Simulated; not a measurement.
Values are calculated unless marked as measured or tabulated.
Neutral curium, configuration [Rn] 5f7 6d1 7s1 7p1 (not the ground configuration).

Level of theory: scalar-relativistic Kohn-Sham, BLYP, spin-polarised, spherical densities, finite nucleus; open shells are filled with parallel spins first (spin-orbit coupling, left out, can overturn this in heavy ions); Fermi nuclear charge, rms radius 5.8153 fm (a radial shooting solver on a logarithmic mesh with Libxc functionals).

Energy parts (eV):
part                       energy
total                  -849014.88
kinetic                1015954.38
electron-nucleus      -2164742.77
Hartree                 313684.51
exchange-correlation    -13911.00

Orbitals (lengths in bohr, moments of r in powers of bohr; r(90%) holds 90 % of the orbital's charge):
orbital  occ.  eigenvalue (eV)      <r>      <r^2>  r(90%)   <1/r>
1s up       1        -128713.2  0.01280  0.0002317  0.0238   132.6
1s down     1        -128713.2  0.01280  0.0002317  0.0238   132.6
2s up       1        -24472.43  0.05371   0.003441  0.0841   31.29
2s down     1        -24472.39  0.05371   0.003441  0.0841   31.29
2p up       3        -20028.84  0.05064   0.003148  0.0830   25.51
2p down     3        -20028.80  0.05064   0.003148  0.0830   25.51
3s up       1        -6267.297   0.1387    0.02205   0.204   11.49
3s down     1        -6266.462   0.1387    0.02205   0.204   11.49
3p up       3        -5045.808   0.1439    0.02404   0.215   9.879
3p down     3        -5044.930   0.1439    0.02404   0.215   9.880
3d up       5        -4051.440   0.1312    0.02010   0.203   9.118
3d down     5        -4050.745   0.1312    0.02009   0.203   9.119
4s up       1        -1639.470   0.2989     0.1008   0.427   5.030
4s down     1        -1638.914   0.2989     0.1008   0.427   5.029
4p up       3        -1240.937   0.3238     0.1190   0.467   4.376
4p down     3        -1240.470   0.3238     0.1190   0.467   4.376
4d up       5        -862.8980   0.3351     0.1291   0.495   3.952
4d down     5        -862.3794   0.3351     0.1291   0.495   3.952
4f up       7        -471.1227   0.3275     0.1250   0.505   3.613
4f down     7        -470.3085   0.3274     0.1249   0.504   3.613
5s up       1        -375.1899   0.6140     0.4213   0.865   2.299
5s down     1        -372.5277   0.6124     0.4191   0.863   2.308
5p up       3        -249.5336   0.6932     0.5391   0.985   1.971
5p down     3        -246.1100   0.6911     0.5359   0.982   1.979
5d up       5        -123.3732   0.8056     0.7365    1.17   1.648
5d down     5        -119.3072   0.8032     0.7327    1.17   1.655
5f up       7          -9.2511    1.217      1.817    1.95   1.097
5f down     0          -5.2336    1.263      2.004    2.06   1.073
6s up       1         -58.3286    1.341      2.008    1.90  0.9883
6s down     1         -54.5010    1.353      2.047    1.93  0.9772
6p up       3         -28.0783    1.671      3.148    2.42  0.7748
6p down     3         -25.1321    1.702      3.267    2.47  0.7586
6d up       1          -3.4722    2.958      10.47    4.68  0.4387
7s up       1          -5.7324    3.669      15.19    5.36  0.3408
7p up       1          -1.8509    5.443      33.95    8.15  0.2280

The highest occupied level is 7p up at -1.851 eV. The configuration is held as typed, so some empty levels lie below it. The density falls to 0.001 e/bohr^3 at r = 5.35 bohr. Summed over all electrons, <r^2> = 111.4 bohr^2, which gives a Langevin (diamagnetic) susceptibility term of -88.2 x 10^-6 cm^3/mol. Spin moment in Bohr magnetons: 10. The spin density at the nucleus is 207.1 e/bohr^3 (1s 0.5, 2s -3.3, 3s -23.0, 4s 22.5, 5s -88.3, 6s 63.2, 7s 235.4).

The calculation behind this took 0.42 s of wall time on one thread (processor not recorded).
